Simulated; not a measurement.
The cluster FeC₄⁺, 5 atoms. Hardware: 4 threads of Intel Xeon on a shared host.

Correlated methods freeze 9 core orbitals; core or outer-core shells of Fe are correlated, in sets that lack core-valence functions.

(1) How many basis functions does each of these runs have, and roughly what does it cost? PBE0-D4/def2-TZVP, charge 1 doublet, energy, from earlier orbitals; PBE-D4/def2-TZVP, charge 1 doublet, energy and forces, from earlier orbitals; PBE-D4/def2-SVP, charge 1 doublet, relaxation, 16 steps; ωB97X-V/def2-TZVP, charge 1 doublet, energy, from earlier orbitals; PBE0-D4/def2-SVP, charge 1 doublet, energy, from earlier orbitals; MP2/def2-TZVP, charge 1 doublet, energy, from earlier orbitals; revPBE-D4/def2-TZVP, charge 1 doublet, energy, from earlier orbitals; PBE-D4/def2-SVP, charge 1 doublet, energy with a search over starts; PBE-QIDH/def2-TZVP, charge 1 doublet, energy, from earlier orbitals; PBE-D4/def2-SVP, charge 1 doublet, energy, from earlier orbitals; r2SCAN-D4/def2-TZVP, charge 1 doublet, energy, from earlier orbitals.

## Answers

(1) Other jobs shared the machine, so times can vary by a factor of up to 3. A dash marks memory too small to be measured apart from the calling script's.

```csv
run,functions,fitting or Cholesky vectors,wall time,peak host memory (GiB)
"PBE-D4/def2-SVP, charge 1 doublet, energy, from earlier orbitals",87,1012,3.4 s,–
"revPBE-D4/def2-TZVP, charge 1 doublet, energy, from earlier orbitals",169,1156,6 s,–
"PBE-D4/def2-TZVP, charge 1 doublet, energy and forces, from earlier orbitals",169,1156,6.5 s,–
"PBE0-D4/def2-SVP, charge 1 doublet, energy, from earlier orbitals",87,915,9 s,–
"MP2/def2-TZVP, charge 1 doublet, energy, from earlier orbitals",169,1227,20 s,–
"r2SCAN-D4/def2-TZVP, charge 1 doublet, energy, from earlier orbitals",169,1156,26 s,–
"PBE0-D4/def2-TZVP, charge 1 doublet, energy, from earlier orbitals",169,1251,28 s,0.72
"PBE-D4/def2-SVP, charge 1 doublet, relaxation, 16 steps",87,1012,36 s,–
"PBE-D4/def2-SVP, charge 1 doublet, energy with a search over starts",87,1012,39 s,–
"PBE-QIDH/def2-TZVP, charge 1 doublet, energy, from earlier orbitals",169,1227,82 s,0.59
"ωB97X-V/def2-TZVP, charge 1 doublet, energy, from earlier orbitals",169,1211,2.1 min,0.92
```
